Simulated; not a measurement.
All-electron atom: the silicon ion Si+ in [Ne] 3s2 3p1. Method: non-relativistic Kohn-Sham, HCTH/407, spin-polarised, spherical densities, point nucleus; open shells are filled with parallel spins first; computed with a radial shooting solver on a logarithmic mesh with Libxc functionals.

Normalised radial functions P(r) = r R(r), r in bohr:

| r | 2s up | 2s down | 3s up |
|---|---|---|---|
| 0.01537 | 0.3326 | 0.3323 | 0.0970 |
| 0.01761 | 0.3687 | 0.3684 | 0.1076 |
| 0.02001 | 0.4044 | 0.4041 | 0.1180 |
| 0.02293 | 0.4436 | 0.4433 | 0.1294 |
| 0.02627 | 0.4833 | 0.4829 | 0.1409 |
| 0.02985 | 0.5199 | 0.5196 | 0.1515 |
| 0.0342 | 0.5568 | 0.5564 | 0.1622 |
| 0.03887 | 0.5878 | 0.5874 | 0.1711 |
| 0.04453 | 0.6145 | 0.6141 | 0.1787 |
| 0.05062 | 0.6313 | 0.6308 | 0.1833 |
| 0.05799 | 0.6369 | 0.6365 | 0.1845 |
| 0.06644 | 0.6264 | 0.6260 | 0.1809 |
| 0.07551 | 0.5982 | 0.5978 | 0.1720 |
| 0.08651 | 0.5450 | 0.5446 | 0.1556 |
| 0.09832 | 0.4698 | 0.4694 | 0.1326 |
| 0.1126 | 0.3605 | 0.3602 | 0.0994 |
| 0.128 | 0.2289 | 0.2287 | 0.0595 |
| 0.1467 | 0.0590 | 0.0589 | 0.0084 |
| 0.168 | -0.1385 | -0.1384 | -0.0506 |
| 0.191 | -0.3439 | -0.3436 | -0.1112 |
| 0.2188 | -0.5732 | -0.5728 | -0.1776 |
| 0.2487 | -0.7880 | -0.7875 | -0.2377 |
| 0.2849 | -1.0000 | -0.9994 | -0.2932 |
| 0.3238 | -1.1691 | -1.1685 | -0.3315 |
| 0.371 | -1.3011 | -1.3005 | -0.3510 |
| 0.4251 | -1.3713 | -1.3708 | -0.3423 |
| 0.4831 | -1.3742 | -1.3739 | -0.3043 |
| 0.5535 | -1.3104 | -1.3104 | -0.2305 |
| 0.6291 | -1.1943 | -1.1946 | -0.1307 |
| 0.7207 | -1.0255 | -1.0262 | 0.0025 |
| 0.8191 | -0.8415 | -0.8424 | 0.1456 |
| 0.9385 | -0.6409 | -0.6417 | 0.3049 |
| 1.075 | -0.4555 | -0.4561 | 0.4588 |
| 1.222 | -0.3089 | -0.3087 | 0.5869 |
| 1.4 | -0.1893 | -0.1886 | 0.6932 |
| 1.591 | -0.1101 | -0.1091 | 0.7548 |
| 1.823 | -0.0560 | -0.0552 | 0.7685 |
| 2.072 | -0.0267 | -0.0261 | 0.7310 |
| 2.374 | -0.0106 | -0.0103 | 0.6456 |
| 2.72 | -0.0036 | -0.0035 | 0.5277 |
| 3.091 | -0.0011 | -0.0011 | 0.4047 |
| 3.541 | -0.0003 | -0.0003 | 0.2810 |
| 4.025 | -0.0001 | -0.0001 | 0.1836 |
| 4.611 | 0.0000 | 0.0000 | 0.1060 |
| 5.241 | 0.0000 | 0.0000 | 0.0575 |
| 6.004 | 0.0000 | 0.0000 | 0.0269 |
| 6.879 | 0.0000 | 0.0000 | 0.0110 |
| 7.819 | 0.0000 | 0.0000 | 0.0041 |
| 8.958 | 0.0000 | 0.0000 | 0.0012 |
| 10.18 | 0.0000 | 0.0000 | 0.0003 |
| 11.66 | 0.0000 | 0.0000 | 0.0001 |
| 13.26 | 0.0000 | 0.0000 | 0.0000 |
| 15.19 | 0.0000 | 0.0000 | 0.0000 |

2s up: eigenvalue -149.61 eV, 1 radial node at r = 0.153 bohr, <r> = 0.568 bohr, 90 % of the charge inside 0.893 bohr. 2s down: eigenvalue -149.56 eV, 1 radial node at r = 0.153 bohr, <r> = 0.568 bohr, 90 % of the charge inside 0.893 bohr. 3s up: eigenvalue -19.688 eV, 2 radial nodes at r = 0.150, 0.719 bohr, <r> = 2.05 bohr, 90 % of the charge inside 3.07 bohr.

The run behind this took 0.13 s of wall time on one thread (processor not recorded).
